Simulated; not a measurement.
Species: the terbium ion Tb3+. Configuration: [Kr] 4d10 4f8 5p6 6s2 (not the ground configuration).

Method: Dirac Kohn-Sham, AM05, spin-unpolarised, spherical densities, finite nucleus; open shells are shared between the two j in proportion to 2j + 1; Fermi nuclear charge, rms radius 5.06 fm; computed with a radial shooting solver on a logarithmic mesh with Libxc functionals.

Energy parts (hartree):
total: -11704.7066
kinetic: 12795.9256
electron-nucleus: -28717.4656
Hartree: 4464.7645
exchange-correlation: -247.9312

Orbitals (lengths in bohr, moments of r in powers of bohr; r(max) is where P^2 peaks; r(90%) holds 90 % of the orbital's charge):
orbital     occ.  eigenvalue (hartree)      <r^4>  r(90%)   r(max)      <r>
1s1/2          2             -1903.538  1.066e-06  0.0389  0.01365  0.02152
2s1/2          2             -316.8856  0.0001679   0.142  0.07772  0.09101
2p1/2          2             -301.3183  0.0001035   0.125  0.05860  0.07592
2p3/2          4             -273.9200  0.0001372   0.135  0.06453  0.08287
3s1/2          2             -71.61530   0.006489   0.351   0.2202   0.2392
3p1/2          2             -64.83341   0.005874   0.344   0.2074   0.2287
3p3/2          4             -59.17851   0.007251   0.362   0.2199   0.2420
3d3/2          4             -47.46286   0.005203   0.334   0.1743   0.2141
3d5/2          6             -46.22785   0.005553   0.340   0.1778   0.2183
4s1/2          2             -15.54632     0.1594   0.778   0.5051   0.5413
4p1/2          2             -12.88775     0.1804   0.804   0.5087   0.5522
4p3/2          4             -11.62070     0.2227   0.847   0.5355   0.5823
4d3/2          4              -7.23246     0.3129   0.924   0.5416   0.6152
4d5/2          6              -7.00252     0.3346   0.940   0.5502   0.6257
4f5/2    3.42857              -1.78015      1.444    1.32   0.5459   0.7895
4f7/2    4.57143              -1.74757      1.514    1.34   0.5508   0.7984
5p1/2          2              -2.46466      6.992    2.01    1.246    1.389
5p3/2          4              -2.26487      8.674    2.12    1.315    1.466
6s1/2          2              -0.99874      115.1    4.03    2.676    2.860

The highest occupied level is 6s1/2 at -27.177 eV. The density falls to 0.001 e/bohr^3 at r = 4.27 bohr. Summed over all electrons, <r^2> = 47.09 bohr^2, which gives a Langevin (diamagnetic) susceptibility term of -37.3 x 10^-6 cm^3/mol. The electron density at the nucleus is 6.842e+05 e/bohr^3.

The run behind this took 0.14 s of wall time on one thread (processor not recorded).
